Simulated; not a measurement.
The same ligand exchange along the group O, S, Se.

Gas-phase electronic energies from the program, PBE0-D4/def2-TZVP geometries. CCSD(T)/CBS is the MP2 limit (def2-TZVPP, def2-QZVPP) plus CCSD(T) − MP2 in def2-TZVPP, frozen cores. This one scheme is used for every species. Functionals use def2-TZVPP. B3LYP here is the variant with VWN-RPA as its local correlation; programs differ in this. For Se outer-core shells are correlated without core-valence functions, which leaves a few kJ/mol of doubt a bond. Scalar relativity is left out up to krypton. One conformer a species, not always the lowest.

```json
{"reaction": "`COB(F)F` + dimethylamine → `CN(C)B(F)F` + CH₃OH", "revPBE-D4 (kJ/mol)": "5", "B3LYP-D4 (kJ/mol)": "9", "B2PLYP (kJ/mol)": "11", "CCSD/CBS(def2) (kJ/mol)": "9", "CCSD(T)/CBS(def2) (kJ/mol)": "8"}
{"reaction": "`CSB(F)F` + dimethylamine → `CN(C)B(F)F` + CH₃SH", "revPBE-D4 (kJ/mol)": "-48", "B3LYP-D4 (kJ/mol)": "-60", "B2PLYP (kJ/mol)": "-59", "CCSD/CBS(def2) (kJ/mol)": "-62", "CCSD(T)/CBS(def2) (kJ/mol)": "-60"}
{"reaction": "`C[Se]B(F)F` + dimethylamine → `CN(C)B(F)F` + `C[SeH]`", "revPBE-D4 (kJ/mol)": "-57", "B3LYP-D4 (kJ/mol)": "-70", "B2PLYP (kJ/mol)": "-68", "CCSD/CBS(def2) (kJ/mol)": "-68", "CCSD(T)/CBS(def2) (kJ/mol)": "-66"}
```

Largest T1 diagnostic: 0.012, for `CSB(F)F`.

Wall-clock times of runs on species here: PBE0-D4/def2-TZVP vibrational analysis (8 runs), 7.5 s to 3.2 min each. They ran on 2 to 4 threads of various AMD EPYC, Arm Neoverse and Intel Xeon processors (where recorded), plus one NVIDIA H100 GPU for one of the runs. Some shared hosts and GPUs; development build.
